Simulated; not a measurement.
Db+, 104 electrons, occupied as [Hg] 5f14 6p5 6d2 7s2 7p1 (not the ground configuration).

Calculated with a radial shooting solver on a logarithmic mesh with Libxc functionals: scalar-relativistic Kohn-Sham, LDA (Slater exchange, Perdew-Wang correlation), spin-polarised, spherical densities, finite nucleus; open shells are filled with parallel spins first (spin-orbit coupling, left out, can overturn this in heavy ions); Fermi nuclear charge, rms radius 5.96 fm (estimated from 0.836 A^(1/3) + 0.57 fm).

Energy parts (hartree):
part                        energy
total                  -39427.8629
kinetic                 49604.3005
electron-nucleus      -102740.0466
Hartree                 14292.2025
exchange-correlation     -584.3193

Orbitals (lengths in bohr, moments of r in powers of bohr):
| orbital | occ. | eigenvalue (hartree) | <r^4> |
|---|---|---|---|
| 1s up | 1 | -5936.077 | 9.336e-08 |
| 1s down | 1 | -5936.075 | 9.336e-08 |
| 2s up | 1 | -1172.037 | 0.00001187 |
| 2s down | 1 | -1172.034 | 0.00001187 |
| 2p up | 3 | -919.2289 | 0.00001276 |
| 2p down | 3 | -919.2253 | 0.00001276 |
| 3s up | 1 | -308.4626 | 0.0004188 |
| 3s down | 1 | -308.4605 | 0.0004188 |
| 3p up | 3 | -240.2718 | 0.0005661 |
| 3p down | 3 | -240.2696 | 0.0005661 |
| 3d up | 5 | -192.8982 | 0.0004479 |
| 3d down | 5 | -192.8956 | 0.0004479 |
| 4s up | 1 | -84.95568 | 0.007967 |
| 4s down | 1 | -84.95213 | 0.007967 |
| 4p up | 3 | -62.81451 | 0.01207 |
| 4p down | 3 | -62.81082 | 0.01207 |
| 4d up | 5 | -44.77241 | 0.01472 |
| 4d down | 5 | -44.76841 | 0.01472 |
| 4f up | 7 | -27.11425 | 0.01415 |
| 4f down | 7 | -27.11051 | 0.01415 |
| 5s up | 1 | -20.81260 | 0.1226 |
| 5s down | 1 | -20.80535 | 0.1225 |
| 5p up | 3 | -13.57115 | 0.2153 |
| 5p down | 3 | -13.56390 | 0.2150 |
| 5d up | 5 | -7.22486 | 0.3978 |
| 5d down | 5 | -7.21524 | 0.3957 |
| 5f up | 7 | -1.43373 | 1.694 |
| 5f down | 7 | -1.41045 | 1.629 |
| 6s up | 1 | -3.65900 | 2.646 |
| 6s down | 1 | -3.61779 | 2.608 |
| 6p up | 3 | -1.91066 | 6.922 |
| 6p down | 2 | -1.85216 | 6.846 |
| 6d up | 2 | -0.55824 | 42.93 |
| 6d down | 0 | -0.49436 | 47.04 |
| 6f up | 0 | -0.04792 | 16320 |
| 6f down | 0 | -0.04184 | 33190 |
| 7s up | 1 | -0.60767 | 102.0 |
| 7s down | 1 | -0.55470 | 110.8 |
| 7p up | 1 | -0.31354 | 372.5 |
| 7p down | 0 | -0.27755 | 443.2 |
| 7d up | 0 | -0.10527 | 3543 |
| 7d down | 0 | -0.09270 | 4989 |

The highest occupied level is 7p up at -8.532 eV. The configuration is held as typed, so some empty levels lie below it. The electron density at the nucleus is 2.126e+07 e/bohr^3 (large components only). The spin density at the nucleus is -28.56 e/bohr^3 (1s -5.42, 2s -0.25, 3s 2.17, 4s 0.67, 5s 1.08, 6s -70.21, 7s 43.39). Spin moment in Bohr magnetons: 4. Summed over all electrons, <r^2> = 81.02 bohr^2, which gives a Langevin (diamagnetic) susceptibility term of -64.2 x 10^-6 cm^3/mol.

The calculation behind this needed 0.48 s of wall time on one thread (processor not recorded).
